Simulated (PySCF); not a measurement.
PySCF job for CHS, SMILES [S][CH] (connectivity only; charge and spin as stated), neutral, multiplicity 2, PBE/def2-TZVPD. Coordinates come from a B3LYP-D3(BJ)/def2-TZVPD optimisation.

```python
import numpy as np
from pyscf import gto, scf, dft, lo
from pyscf.data import radii
from pyscf.prop.polarizability import uks as pol

mol = gto.M(
    atom='''
    C    -0.14591659   -1.04131835    0.00000000
    S     0.01890454    0.50664514    0.00000000
    H     0.57302687   -1.85841213    0.00000000
    ''',
    basis='def2-TZVPD',
    charge=0,
    spin=1,
    max_memory=1600,
    verbose=4,
)
mf = dft.UKS(mol, xc='pbe').density_fit(auxbasis='def2-universal-jkfit')
mf.grids.level = 3
mf.conv_tol = 1e-10
mf.max_cycle = 100
mf.kernel()
fine, coarse = mf.grids, dft.Grids(mol).set(level=1).build(with_non0tab=True)
for _ in range(3):  # follow internal instabilities
    mf.grids = coarse
    mo, _, stable, _ = mf.stability(return_status=True, nroots=4)
    mf.grids = fine
    if stable:
        break
    mf.kernel(mf.make_rdm1(mo, mf.mo_occ))
mf.analyze()

# [left out here: the lines that compute and print the populations, bond orders and multipoles]
```

Output:

```
[...]
MO #40  energy= 0.456730584060704  | 0.463816241022246  occ= 0 | 0
MO #41  energy= 0.483619692425503  | 0.503672150580272  occ= 0 | 0
MO #42  energy= 0.523768945062877  | 0.528774196257217  occ= 0 | 0
MO #43  energy= 0.534540321977742  | 0.543719153463835  occ= 0 | 0
MO #44  energy= 0.606074194678367  | 0.619582342312224  occ= 0 | 0
MO #45  energy= 0.646726381969192  | 0.659076376507073  occ= 0 | 0
MO #46  energy= 0.708812169904498  | 0.723735563302633  occ= 0 | 0
MO #47  energy= 0.792863682207404  | 0.814521682380473  occ= 0 | 0
MO #48  energy= 0.813867717475599  | 0.839573381559141  occ= 0 | 0
MO #49  energy= 0.907137581591918  | 0.921091750981731  occ= 0 | 0
MO #50  energy= 0.988872501966728  | 0.998315423074793  occ= 0 | 0
MO #51  energy= 1.03082802768264   | 1.04166203860215   occ= 0 | 0
MO #52  energy= 1.06551796783569   | 1.09207598660518   occ= 0 | 0
MO #53  energy= 1.46029434828019   | 1.47072257813936   occ= 0 | 0
MO #54  energy= 1.46070397177877   | 1.4936867556292    occ= 0 | 0
MO #55  energy= 1.49414207481802   | 1.49702546267178   occ= 0 | 0
MO #56  energy= 1.50102988854979   | 1.51321020052399   occ= 0 | 0
MO #57  energy= 1.50161548005295   | 1.51497613280273   occ= 0 | 0
MO #58  energy= 1.50420752729848   | 1.51999164922005   occ= 0 | 0
MO #59  energy= 1.54019999321167   | 1.55091205809878   occ= 0 | 0
MO #60  energy= 1.54651185634355   | 1.56361826354614   occ= 0 | 0
MO #61  energy= 1.55303642810277   | 1.56885111025883   occ= 0 | 0
MO #62  energy= 1.57256838790068   | 1.58914117836641   occ= 0 | 0
MO #63  energy= 1.5813830139689    | 1.60026807128218   occ= 0 | 0
MO #64  energy= 1.67122959786371   | 1.68109913432281   occ= 0 | 0
MO #65  energy= 1.73311247103032   | 1.74710948682266   occ= 0 | 0
MO #66  energy= 1.81861341735193   | 1.82184766992705   occ= 0 | 0
MO #67  energy= 1.83032767479471   | 1.85462405937737   occ= 0 | 0
MO #68  energy= 1.90686124441247   | 1.92629185571182   occ= 0 | 0
MO #69  energy= 1.91452230162808   | 1.92960063951401   occ= 0 | 0
MO #70  energy= 2.08343465717697   | 2.09629057801979   occ= 0 | 0
MO #71  energy= 2.08744306914402   | 2.09835530953658   occ= 0 | 0
MO #72  energy= 2.27198738625391   | 2.2842213329784    occ= 0 | 0
MO #73  energy= 2.39705606918452   | 2.41778082467329   occ= 0 | 0
MO #74  energy= 2.56641140390733   | 2.57920568363452   occ= 0 | 0
MO #75  energy= 2.58775342253996   | 2.6088122839282    occ= 0 | 0
MO #76  energy= 2.64433876144904   | 2.68464701953384   occ= 0 | 0
MO #77  energy= 2.7200914507638    | 2.75579324639581   occ= 0 | 0
MO #78  energy= 2.97624741429599   | 3.01689328117288   occ= 0 | 0
MO #79  energy= 2.99417108374986   | 3.04730202282469   occ= 0 | 0
MO #80  energy= 3.04311188300148   | 3.05687862527965   occ= 0 | 0
MO #81  energy= 3.12503582826013   | 3.15638417455313   occ= 0 | 0
MO #82  energy= 3.25625737466881   | 3.29041397390532   occ= 0 | 0
MO #83  energy= 3.33063302805185   | 3.34938679463182   occ= 0 | 0
MO #84  energy= 3.41358277906108   | 3.42650146755877   occ= 0 | 0
MO #85  energy= 3.52803431420815   | 3.55824068922847   occ= 0 | 0
MO #86  energy= 3.78004178595343   | 3.80323347878869   occ= 0 | 0
MO #87  energy= 4.25674598506945   | 4.27889062660928   occ= 0 | 0
MO #88  energy= 8.75116021160225   | 8.75255858531537   occ= 0 | 0
MO #89  energy= 8.77855566527595   | 8.79051416331326   occ= 0 | 0
MO #90  energy= 9.2088776261425    | 9.21238513125012   occ= 0 | 0
MO #91  energy= 20.0436371304523   | 20.0480658277037   occ= 0 | 0
MO #92  energy= 21.6533066680469   | 21.6651992771759   occ= 0 | 0

To work with the spin densities directly, `use mulliken_meta_spin()` only printing them here.

 ** Mulliken spin pop alpha/beta on meta-lowdin orthogonal AOs **
 ** Mulliken Spin Density (per AO)  **
spin_pop of  0 C 1s       -0.00001
spin_pop of  0 C 2s        0.10391
spin_pop of  0 C 3s        0.00387
spin_pop of  0 C 4s        0.00005
spin_pop of  0 C 5s        0.00001
spin_pop of  0 C 6s        0.00003
spin_pop of  0 C 2px       0.44402
spin_pop of  0 C 2py       0.04831
spin_pop of  0 C 2pz       0.02992
spin_pop of  0 C 3px       0.00349
spin_pop of  0 C 3py       0.00030
spin_pop of  0 C 3pz       0.00001
spin_pop of  0 C 4px       0.00004
spin_pop of  0 C 4py      -0.00002
spin_pop of  0 C 4pz       0.00001
spin_pop of  0 C 3dxy     -0.00108
spin_pop of  0 C 3dyz     -0.00029
spin_pop of  0 C 3dz^2     0.00036
spin_pop of  0 C 3dxz     -0.00028
spin_pop of  0 C 3dx2-y2   -0.00082
spin_pop of  0 C 4dxy      0.00015
spin_pop of  0 C 4dyz      0.00001
spin_pop of  0 C 4dz^2     0.00002
spin_pop of  0 C 4dxz     -0.00001
spin_pop of  0 C 4dx2-y2    0.00002
spin_pop of  0 C 5dxy      0.00232
spin_pop of  0 C 5dyz      0.00000
spin_pop of  0 C 5dz^2     0.00002
spin_pop of  0 C 5dxz     -0.00000
spin_pop of  0 C 5dx2-y2    0.00006
spin_pop of  0 C 4f-3     -0.00001
spin_pop of  0 C 4f-2     -0.00000
spin_pop of  0 C 4f-1      0.00004
spin_pop of  0 C 4f+0      0.00004
spin_pop of  0 C 4f+1      0.00008
spin_pop of  0 C 4f+2     -0.00007
spin_pop of  0 C 4f+3      0.00005
spin_pop of  1 S 1s       -0.00000
spin_pop of  1 S 2s        0.00000
spin_pop of  1 S 3s        0.00155
spin_pop of  1 S 4s        0.00159
spin_pop of  1 S 5s        0.00041
spin_pop of  1 S 6s        0.00018
spin_pop of  1 S 2px       0.00004
spin_pop of  1 S 2py      -0.00000
spin_pop of  1 S 2pz      -0.00000
spin_pop of  1 S 3px       0.35642
spin_pop of  1 S 3py      -0.00863
spin_pop of  1 S 3pz      -0.02894
spin_pop of  1 S 4px       0.00135
spin_pop of  1 S 4py       0.00046
spin_pop of  1 S 4pz       0.00009
spin_pop of  1 S 5px       0.00028
spin_pop of  1 S 5py       0.00008
spin_pop of  1 S 5pz       0.00001
spin_pop of  1 S 6px       0.00006
spin_pop of  1 S 6py       0.00004
spin_pop of  1 S 6pz      -0.00000
spin_pop of  1 S 7px      -0.00000
spin_pop of  1 S 7py       0.00000
spin_pop of  1 S 7pz       0.00000
spin_pop of  1 S 3dxy      0.00534
spin_pop of  1 S 3dyz     -0.00048
spin_pop of  1 S 3dz^2    -0.00064
spin_pop of  1 S 3dxz      0.00001
spin_pop of  1 S 3dx2-y2    0.00087
spin_pop of  1 S 4dxy      0.00053
spin_pop of  1 S 4dyz      0.00002
spin_pop of  1 S 4dz^2    -0.00000
spin_pop of  1 S 4dxz      0.00000
spin_pop of  1 S 4dx2-y2    0.00001
spin_pop of  1 S 5dxy      0.00194
spin_pop of  1 S 5dyz      0.00000
spin_pop of  1 S 5dz^2     0.00001
spin_pop of  1 S 5dxz     -0.00000
spin_pop of  1 S 5dx2-y2    0.00001
spin_pop of  1 S 4f-3     -0.00006
spin_pop of  1 S 4f-2      0.00000
spin_pop of  1 S 4f-1      0.00006
spin_pop of  1 S 4f+0      0.00003
spin_pop of  1 S 4f+1      0.00001
spin_pop of  1 S 4f+2     -0.00008
spin_pop of  1 S 4f+3      0.00000
spin_pop of  2 H 1s        0.02944
spin_pop of  2 H 2s        0.00087
spin_pop of  2 H 3s        0.00006
spin_pop of  2 H 2px       0.00085
spin_pop of  2 H 2py       0.00010
spin_pop of  2 H 2pz      -0.00000
spin_pop of  2 H 3px       0.00147
spin_pop of  2 H 3py       0.00007
spin_pop of  2 H 3pz       0.00000
 ** Mulliken Spin Density (per atom)  **
spin density of  0 C =      0.63457
spin density of  1 S =      0.33257
spin density of  2 H =      0.03286
 ** Mulliken pop alpha/beta on meta-lowdin orthogonal AOs **
 ** Mulliken pop       alpha | beta **
pop of  0 C 1s        0.99993 | 0.99993
pop of  0 C 2s        0.67888 | 0.57497
pop of  0 C 3s        0.00695 | 0.00308
pop of  0 C 4s        0.00061 | 0.00056
pop of  0 C 5s        0.00003 | 0.00002
pop of  0 C 6s        0.00010 | 0.00007
pop of  0 C 2px       0.82266 | 0.37864
pop of  0 C 2py       0.56824 | 0.51994
pop of  0 C 2pz       0.37754 | 0.34762
pop of  0 C 3px       0.00417 | 0.00068
pop of  0 C 3py       0.00362 | 0.00332
pop of  0 C 3pz       0.00002 | 0.00001
pop of  0 C 4px       0.00016 | 0.00012
pop of  0 C 4py       0.00016 | 0.00018
pop of  0 C 4pz       0.00005 | 0.00004
pop of  0 C 3dxy      0.00126 | 0.00233
pop of  0 C 3dyz      0.00118 | 0.00147
pop of  0 C 3dz^2     0.00158 | 0.00122
pop of  0 C 3dxz      0.00019 | 0.00047
pop of  0 C 3dx2-y2    0.00259 | 0.00341
pop of  0 C 4dxy      0.00025 | 0.00010
pop of  0 C 4dyz      0.00002 | 0.00001
pop of  0 C 4dz^2     0.00012 | 0.00009
pop of  0 C 4dxz      0.00003 | 0.00004
pop of  0 C 4dx2-y2    0.00009 | 0.00006
pop of  0 C 5dxy      0.00262 | 0.00030
pop of  0 C 5dyz      0.00039 | 0.00038
pop of  0 C 5dz^2     0.00005 | 0.00003
pop of  0 C 5dxz      0.00000 | 0.00000
pop of  0 C 5dx2-y2    0.00008 | 0.00002
pop of  0 C 4f-3      0.00067 | 0.00068
pop of  0 C 4f-2      0.00000 | 0.00000
pop of  0 C 4f-1      0.00043 | 0.00039
pop of  0 C 4f+0      0.00017 | 0.00013
pop of  0 C 4f+1      0.00017 | 0.00009
pop of  0 C 4f+2      0.00015 | 0.00022
pop of  0 C 4f+3      0.00080 | 0.00075
pop of  1 S 1s        0.99999 | 0.99999
pop of  1 S 2s        0.99980 | 0.99980
pop of  1 S 3s        0.87465 | 0.87310
pop of  1 S 4s        0.00562 | 0.00403
pop of  1 S 5s        0.00060 | 0.00019
pop of  1 S 6s        0.00033 | 0.00015
pop of  1 S 2px       0.99995 | 0.99990
pop of  1 S 2py       0.99991 | 0.99991
pop of  1 S 2pz       0.99990 | 0.99990
pop of  1 S 3px       0.97520 | 0.61878
pop of  1 S 3py       0.57783 | 0.58647
pop of  1 S 3pz       0.61567 | 0.64462
pop of  1 S 4px       0.00217 | 0.00082
pop of  1 S 4py       0.00402 | 0.00357
pop of  1 S 4pz       0.00083 | 0.00074
pop of  1 S 5px       0.00037 | 0.00009
pop of  1 S 5py       0.00102 | 0.00094
pop of  1 S 5pz       0.00005 | 0.00004
pop of  1 S 6px       0.00008 | 0.00001
pop of  1 S 6py       0.00013 | 0.00010
pop of  1 S 6pz       0.00001 | 0.00001
pop of  1 S 7px       0.00001 | 0.00001
pop of  1 S 7py       0.00002 | 0.00002
pop of  1 S 7pz       0.00001 | 0.00001
pop of  1 S 3dxy      0.00972 | 0.00438
pop of  1 S 3dyz      0.00357 | 0.00404
pop of  1 S 3dz^2     0.00133 | 0.00196
pop of  1 S 3dxz      0.00002 | 0.00001
pop of  1 S 3dx2-y2    0.00502 | 0.00415
pop of  1 S 4dxy      0.00074 | 0.00020
pop of  1 S 4dyz      0.00004 | 0.00003
pop of  1 S 4dz^2     0.00001 | 0.00002
pop of  1 S 4dxz      0.00001 | 0.00001
pop of  1 S 4dx2-y2    0.00008 | 0.00008
pop of  1 S 5dxy      0.00196 | 0.00002
pop of  1 S 5dyz      0.00001 | 0.00000
pop of  1 S 5dz^2     0.00015 | 0.00013
pop of  1 S 5dxz      0.00000 | 0.00000
pop of  1 S 5dx2-y2    0.00036 | 0.00035
pop of  1 S 4f-3      0.00026 | 0.00032
pop of  1 S 4f-2      0.00000 | 0.00000
pop of  1 S 4f-1      0.00016 | 0.00010
pop of  1 S 4f+0      0.00004 | 0.00001
pop of  1 S 4f+1      0.00002 | 0.00000
pop of  1 S 4f+2      0.00006 | 0.00014
pop of  1 S 4f+3      0.00018 | 0.00017
pop of  2 H 1s        0.43228 | 0.40284
pop of  2 H 2s        0.00383 | 0.00296
pop of  2 H 3s        0.00174 | 0.00169
pop of  2 H 2px       0.00153 | 0.00068
pop of  2 H 2py       0.00066 | 0.00056
pop of  2 H 2pz       0.00002 | 0.00002
pop of  2 H 3px       0.00148 | 0.00001
pop of  2 H 3py       0.00055 | 0.00048
pop of  2 H 3pz       0.00002 | 0.00001
In total            12.00000 | 11.00000
 [note: PySCF takes these on meta-Lowdin orbitals]
 ** Mulliken atomic charges   ( Nelec_alpha | Nelec_beta ) **
charge of  0C =     -0.31734  (     3.47596      2.84139 )
charge of  1S =      0.16871  (     8.08193      7.74936 )
charge of  2H =      0.14864  (     0.44211      0.40925 )
Dipole moment(X, Y, Z, Debye):  0.85750, -0.38468, -0.00000
Mulliken charges [-0.042  -0.1615  0.2035] spin [0.5653 0.3621 0.0726]
lowdin charges [-0.5737  0.6158 -0.0422] spin [0.5609 0.3795 0.0596]
meta_lowdin charges [-0.3173  0.1687  0.1486] spin [0.6346 0.3326 0.0329]
bond order C1-S2: Mayer 2.224, Wiberg (Lowdin) 3.486
bond order C1-H3: Mayer 0.995, Wiberg (Lowdin) 1.114
bond order S2-H3: Mayer 0.048, Wiberg (Lowdin) 0.329
dipole / D [ 0.8575 -0.3847 -0.    ] traceless quadrupole (Buckingham) / D A [[-2.3502 -2.3374  0.    ]
 [-2.3374  2.461   0.    ]
 [ 0.      0.     -0.1107]]
ESP charges [-0.2926  0.0641  0.2285]
Isotropic polarizability 33.6906592161
Polarizability anisotropy 18.5313378373
 [note: in bohr^3; PySCF takes this anisotropy from the diagonal elements only, leaving out the xy element of 1.91, so it depends on the axes and lies slightly below the rotation-invariant value]
```

The calculation finished and met its thresholds.

Cost: about 19 core-seconds (a rough figure).
